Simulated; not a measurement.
Ionisation ladder of fermium, from Fm66+ to Fm87+. Each ion is in the ground configuration listed by NIST, and IE = E(next ion) - E(this ion). Method: non-relativistic Kohn-Sham, LDA (Slater exchange, Perdew-Wang correlation), spin-unpolarised, spherical densities, point nucleus; relativity is left out, which matters for an element this heavy; computed with a radial shooting solver on a logarithmic mesh with Libxc functionals.

species	configuration	E (hartree)	IE, Delta-SCF (eV)	IE, NIST (eV)	kind	error (eV)
Fm66+	[Ar] 3d10 4s2 4p4	-27473.9452	4638.6	4760	theory	-121.4
Fm67+	[Ar] 3d10 4s2 4p3	-27303.4795	4719.9	4840	theory	-120.1
Fm68+	[Ar] 3d10 4s2 4p2	-27130.0263	4801.2	5420	theory	-618.8
Fm69+	[Ar] 3d10 4s2 4p1	-26953.5844	4882.4	5510	theory	-627.6
Fm70+	[Ar] 3d10 4s2	-26774.1596	5090.1	5760	theory	-669.9
Fm71+	[Ar] 3d10 4s1	-26587.1004	5166.5	5860	theory	-693.5
Fm72+	[Ar] 3d10	-26397.2341	9222.9	9200	theory	+22.9
Fm73+	[Ar] 3d9	-26058.3005	9411.1	9370	theory	+41.1
Fm74+	[Ar] 3d8	-25712.4502	9600.6	9570	theory	+30.6
Fm75+	[Ar] 3d7	-25359.6333	9791.5	9770	theory	+21.5
Fm76+	[Ar] 3d6	-24999.8008	9983.8	9970	theory	+13.8
Fm77+	[Ar] 3d5	-24632.9045	10177.3	10160	theory	+17.3
Fm78+	[Ar] 3d4	-24258.8973	10372.0	10660	theory	-288.0
Fm79+	[Ar] 3d3	-23877.7333	10568.0	10860	theory	-292.0
Fm80+	[Ar] 3d2	-23489.3680	10765.1	11080	theory	-314.9
Fm81+	[Ar] 3d1	-23093.7589	10963.3	11280	theory	-316.7
Fm82+	[Ar]	-22690.8657	11488.0	11850	theory	-362.0
Fm83+	[Ne] 3s2 3p5	-22268.6882	11658.1	12020	theory	-361.9
Fm84+	[Ne] 3s2 3p4	-21840.2605	11828.5	12220	theory	-391.5
Fm85+	[Ne] 3s2 3p3	-21405.5718	11999.0	12390	theory	-391.0
Fm86+	[Ne] 3s2 3p2	-20964.6177	12169.3	14180	theory	-2010.7
Fm87+	[Ne] 3s2 3p1	-20517.4031	12339.1	14400	theory	-2060.9

Reference values: NIST Atomic Spectra Database (exp. = measured, semi-emp. = semi-empirical, theory = theoretical value adopted there). The ionisation energy per charge of the ion left behind rises most, in proportion, at Fm72+ ([Ar] 3d10), from 71.757 to 126.34 eV. Relativity is left out here, which matters for elements this heavy. Spin polarisation and multiplet splitting are left out, so open shells lie too high by an amount that depends on their filling.

Beside tabulated values, note that spin-unpolarised runs miss the spin-polarisation part of the exchange energy of open shells.

Run times: 23 timed runs behind this took 0.04 to 0.08 s of wall time each (median 0.05 s), on one thread (processor not recorded).
